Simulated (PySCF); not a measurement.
Ligand exchange on a metal centre used in film growth or etching (Zn OCH3-N(CH3)2). Gas-phase values, no solvent. One relaxed conformer stands for each flexible species; it need not be the lowest.

The numbers are results of PBE-D3(BJ)/def2-TZVP // r2SCAN-D4/def2-SVP run with PySCF 2.14.0, not measurements. All candidates: neutral, multiplicity 1. 

The HOMO–LUMO gap is 3.23 eV, the HOMO is -4.70 eV and the LUMO is -1.47 eV.

Q: Which member has these values?
(A) [Zn(N(CH3)2)2]
(B) [Zn(OCH3)(N(CH3)2)]
(C) [Zn(OCH3)2]

A: B, [Zn(OCH3)(N(CH3)2)]. The others give [Zn(OCH3)2]: 4.05 eV, -5.95 eV, -1.90 eV; [Zn(N(CH3)2)2]: 3.47 eV, -4.50 eV, -1.03 eV
